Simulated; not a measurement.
Nudged elastic band run: CH$_{2}$BClO$_{2}$

Input file:

```yaml
crystal:
  periodic: [false, false, false]
  atoms:
    - { symbol: O, position_ang: [-1.074924, 0.094242, 1.498942] }
    - { symbol: B, position_ang: [-0.294457, -0.113817, 0.420053] }
    - { symbol: O, position_ang: [-0.177954, -0.931112, -0.667908] }
    - { symbol: C, position_ang: [0.841185, 0.180529, -0.536653] }
    - { symbol: Cl, position_ang: [0.723053, 1.440809, -1.79298] }
    - { symbol: H, position_ang: [-1.822422, -0.538108, 1.528465] }
    - { symbol: H, position_ang: [1.866719, -0.200644, -0.49572] }
basis:
  gaussian: { orbitals: "6-31G*" }
hamiltonian:
  xc: pbe
  dispersion: d4
neb:
  order_check: false
  images: 9
  f_tol: 0.05
  max_iterations: 45
  final_atoms:
    - { symbol: O, position_ang: [-1.40683033, -0.4622207, 1.18389694] }
    - { symbol: B, position_ang: [-0.42309365, -0.37873171, 0.26301983] }
    - { symbol: O, position_ang: [-0.04203753, -1.05468448, -0.85544662] }
    - { symbol: C, position_ang: [0.78136914, 0.15321429, -0.49455697] }
    - { symbol: Cl, position_ang: [0.65166811, 1.51297244, -1.64775397] }
    - { symbol: H, position_ang: [-1.33729699, 0.25329634, 1.8446716] }
    - { symbol: H, position_ang: [1.83742126, -0.09194717, -0.33963181] }
  initial_path:
    images:
      - { positions_ang: [[-1.074924, 0.094242, 1.498942], [-0.294457, -0.113817, 0.420053], [-0.177954, -0.931112, -0.667908], [0.841185, 0.180529, -0.536653], [0.723053, 1.440809, -1.79298], [-1.822422, -0.538108, 1.528465], [1.866719, -0.200644, -0.49572]] }
      - { positions_ang: [[-1.07471117, 0.12298237, 1.5037395], [-0.28087068, -0.14040147, 0.43240533], [-0.15077533, -0.93400594, -0.70134784], [0.85888088, 0.1612616, -0.55133002], [0.66941351, 1.44794409, -1.76428039], [-1.83927932, -0.51516237, 1.51948461], [1.8785421, -0.21071929, -0.48447219]] }
      - { positions_ang: [[-1.07449833, 0.15172274, 1.508537], [-0.26728436, -0.16698594, 0.44475765], [-0.12359667, -0.93689987, -0.73478767], [0.87657677, 0.14199421, -0.56600705], [0.61577401, 1.45507918, -1.73558078], [-1.85613663, -0.49221673, 1.51050423], [1.89036521, -0.22079458, -0.47322438]] }
      - { positions_ang: [[-1.0742855, 0.18046311, 1.5133345], [-0.25369803, -0.19357042, 0.45710998], [-0.096418, -0.93979381, -0.76822751], [0.89427265, 0.12272681, -0.58068407], [0.56213452, 1.46221427, -1.70688117], [-1.87299395, -0.4692711, 1.50152384], [1.90218831, -0.23086987, -0.46197657]] }
      - { positions_ang: [[-1.07407266, 0.20920348, 1.518132], [-0.24011171, -0.22015489, 0.4694623], [-0.06923933, -0.94268774, -0.80166735], [0.91196853, 0.10345941, -0.59536109], [0.50849503, 1.46934936, -1.67818156], [-1.88985126, -0.44632547, 1.49254346], [1.91401141, -0.24094516, -0.45072876]] }
      - { positions_ang: [[-1.07385983, 0.23794385, 1.5229295], [-0.22652539, -0.24673936, 0.48181463], [-0.04206067, -0.94558168, -0.83510718], [0.92966441, 0.08419201, -0.61003811], [0.45485554, 1.47648445, -1.64948195], [-1.90670858, -0.42337983, 1.48356307], [1.92583451, -0.25102045, -0.43948096]] }
      - { positions_ang: [[-1.14045393, 0.09791094, 1.45512299], [-0.26583904, -0.27313783, 0.43805567], [-0.04205604, -0.96740224, -0.83917507], [0.90000536, 0.09799647, -0.58694189], [0.49421805, 1.48378205, -1.64913635], [-1.79282626, -0.2880446, 1.55578478], [1.90815186, -0.21920579, -0.41951113]] }
      - { positions_ang: [[-1.20704803, -0.04212197, 1.38731647], [-0.30515269, -0.2995363, 0.39429671], [-0.04205141, -0.9892228, -0.84324296], [0.8703463, 0.11180093, -0.56384566], [0.53358057, 1.49107965, -1.64879076], [-1.67894395, -0.15270936, 1.62800648], [1.89046921, -0.18739114, -0.3995413]] }
      - { positions_ang: [[-1.27364213, -0.18215488, 1.31950996], [-0.34446634, -0.32593477, 0.35053775], [-0.04204678, -1.01104336, -0.84731084], [0.84068725, 0.12560538, -0.54074943], [0.57294308, 1.49837724, -1.64844516], [-1.56506163, -0.01737413, 1.70022819], [1.87278656, -0.15557648, -0.37957147]] }
      - { positions_ang: [[-1.34023623, -0.32218779, 1.25170345], [-0.38378, -0.35233324, 0.30677879], [-0.04204216, -1.03286392, -0.85137873], [0.81102819, 0.13940984, -0.5176532], [0.6123056, 1.50567484, -1.64809957], [-1.45117931, 0.11796111, 1.7724499], [1.85510391, -0.12376183, -0.35960164]] }
      - { positions_ang: [[-1.40683033, -0.4622207, 1.18389694], [-0.42309365, -0.37873171, 0.26301983], [-0.04203753, -1.05468448, -0.85544662], [0.78136914, 0.15321429, -0.49455697], [0.65166811, 1.51297244, -1.64775397], [-1.33729699, 0.25329634, 1.8446716], [1.83742126, -0.09194717, -0.33963181]] }
```

Launched with:

```bash
$ dft run input.yaml --threads 1 --pin off --max-ram 2048MiB --backend cpu --events-out ev --progress --plain --runs-dir out
```

Output, in part (warnings, iteration lines, the closing report on the highest movable image, with atoms numbered from 0):

```
NEB end point (image 0): max|allowed force component| = 6.823e-3 eV/Å (the criterion of neb.relax_end_points is 1.000e-2)
NEB end point (image 10): max|allowed force component| = 8.326e-3 eV/Å (the criterion of neb.relax_end_points is 1.000e-2)
NEB iter   1: max|band force component| = 1.167e2 eV/Å  barrier→ = 21.0936 eV  barrier← = 21.0921 eV  Δτ_max = 0.1900 Å  (301 SCF iters)
NEB iter   2: max|band force component| = 5.803e1 eV/Å  barrier→ = 9.4340 eV  barrier← = 9.4324 eV  Δτ_max = 0.1982 Å  (301 SCF iters)
NEB iter   3: max|band force component| = 3.605e1 eV/Å  barrier→ = 4.2859 eV  barrier← = 4.2844 eV  Δτ_max = 0.1956 Å  (298 SCF iters)
NEB iter   4: max|band force component| = 1.569e1 eV/Å  barrier→ = 1.6544 eV  barrier← = 1.6529 eV  Δτ_max = 0.1889 Å  (294 SCF iters)
NEB iter   5: max|band force component| = 1.115e1 eV/Å  barrier→ = 1.2161 eV  barrier← = 1.2145 eV  Δτ_max = 0.2000 Å  (291 SCF iters)
NEB iter   6: max|band force component| = 8.533e0 eV/Å  barrier→ = 1.0724 eV  barrier← = 1.0709 eV  Δτ_max = 0.2000 Å  (300 SCF iters)
NEB iter   7: max|band force component| = 1.203e1 eV/Å  barrier→ = 1.1641 eV  barrier← = 1.1625 eV  Δτ_max = 0.0989 Å  (304 SCF iters)
NEB iter   8: max|band force component| = 4.171e0 eV/Å  barrier→ = 0.6426 eV  barrier← = 0.6411 eV  Δτ_max = 0.1985 Å  (283 SCF iters)
NEB iter   9: max|band force component| = 1.861e0 eV/Å  barrier→ = 0.4082 eV  barrier← = 0.4066 eV  Δτ_max = 0.2000 Å  (305 SCF iters)
NEB iter  10: max|band force component| = 1.852e0 eV/Å  barrier→ = 0.4004 eV  barrier← = 0.3989 eV  Δτ_max = 0.1038 Å  (299 SCF iters)
NEB iter  11: max|band force component| = 9.579e-1 eV/Å  barrier→ = 0.3795 eV  barrier← = 0.3780 eV  Δτ_max = 0.0988 Å  (267 SCF iters)
NEB iter  12: max|band force component| = 3.828e-1 eV/Å  barrier→ = 0.3842 eV  barrier← = 0.3827 eV  CI = image 4  Δτ_max = 0.1186 Å  (266 SCF iters)
NEB iter  13: max|band force component| = 2.956e-1 eV/Å  barrier→ = 0.3747 eV  barrier← = 0.3732 eV  CI = image 4  Δτ_max = 0.0130 Å  (267 SCF iters)
NEB iter  14: max|band force component| = 1.186e-1 eV/Å  barrier→ = 0.3745 eV  barrier← = 0.3730 eV  CI = image 4  Δτ_max = 0.0059 Å  (281 SCF iters)
NEB iter  15: max|band force component| = 5.426e-2 eV/Å  barrier→ = 0.3745 eV  barrier← = 0.3730 eV  CI = image 4  Δτ_max = 0.0031 Å  (264 SCF iters)
NEB iter  16: max|band force component| = 2.282e-2 eV/Å  barrier→ = 0.3745 eV  barrier← = 0.3729 eV  CI = image 4  Δτ_max = 0.0000 Å  (484 SCF iters)
Total energy: -18351.02447800 eV, -674.3877107954 hartree
Atom 0 at    -1.474420     0.016855     1.121173 Å, force    -0.006388     0.003974     0.002611 eV/Å
Atom 1 at    -0.447121    -0.166139     0.253883 Å, force     0.001505    -0.002871     0.007585 eV/Å
Atom 2 at    -0.109738    -0.971559    -0.786172 Å, force     0.004635     0.001548    -0.004495 eV/Å
Atom 3 at     0.823836     0.198786    -0.507793 Å, force    -0.003790    -0.012742     0.010758 eV/Å
Atom 4 at     0.842004     1.436214    -1.789521 Å, force     0.000830     0.008697    -0.009912 eV/Å
Atom 5 at    -1.421553    -0.445779     1.974719 Å, force     0.003637     0.000196    -0.004790 eV/Å
Atom 6 at     1.848193    -0.136479    -0.312090 Å, force    -0.000430     0.001198    -0.001757 eV/Å
Dipole moment:     0.068582    -0.244335     0.671940 e Å
```

It converged. A vibrational analysis at the climbing image gives one clearly imaginary mode, 562i cm⁻¹: a first-order saddle point.

Final band (atoms are numbered from 1 in the order of the input):

| image | path coordinate (Å) | energy (kJ/mol) | dihedral H6–O1–B2–O3 (°) |
| --- | --- | --- | --- |
| 0 | 0.00 | 0.0 | -1 |
| 1 | 0.25 | 3.2 | 11 |
| 2 | 0.49 | 14.3 | 34 |
| 3 | 0.74 | 29.1 | 64 |
| 4 | 0.98 | 36.1 | 93 |
| 5 | 1.15 | 32.8 | 112 |
| 6 | 1.32 | 24.4 | 129 |
| 7 | 1.49 | 14.6 | 144 |
| 8 | 1.66 | 6.4 | 159 |
| 9 | 1.82 | 1.6 | 171 |
| 10 | 1.99 | 0.1 | -179 |

Run time: 5.3 min on 1 CPU thread of a shared host.
